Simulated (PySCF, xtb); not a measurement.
C₇H₇O, SMILES c1cc(OC)cc[c]1, multiplicity 2.

The structure is a stationary point at B3LYP-D3(BJ)/def2-SVP. The isomer is the one that the SMILES or the coordinates give; other isomers of the formula were not compared. One conformer was computed; it need not be the lowest.

Calculation: C-PCM-M06-2X/def2-SVP (PySCF 2.14.0).

The values are the electrostatic part of the solvation free energy, E(continuum) − E(gas) at the gas-phase geometry, in a cavity of scaled van der Waals radii (PySCF's table); cavitation and dispersion terms are not included. The dipole moment in vacuum is 1.76 D.

Q: Estimate the values in water (ε = 78.36), 2-propanol (ε = 19.26), benzene (ε = 2.27). (An estimate is asked for; the answer gives what the named calculation found.)

A: 
| solvent | ε | ΔG(elec) (kcal/mol) | dipole (D) |
|---|---|---|---|
| water | 78.36 | -4.3 | 2.31 |
| 2-propanol | 19.26 | -4.1 | 2.28 |
| benzene | 2.27 | -2.3 | 2.03 |

For comparison, GFN2-xTB/ALPB(water) (xtb, at the GFN2-xTB geometry, all terms of that model) gives -1.9 kcal/mol.
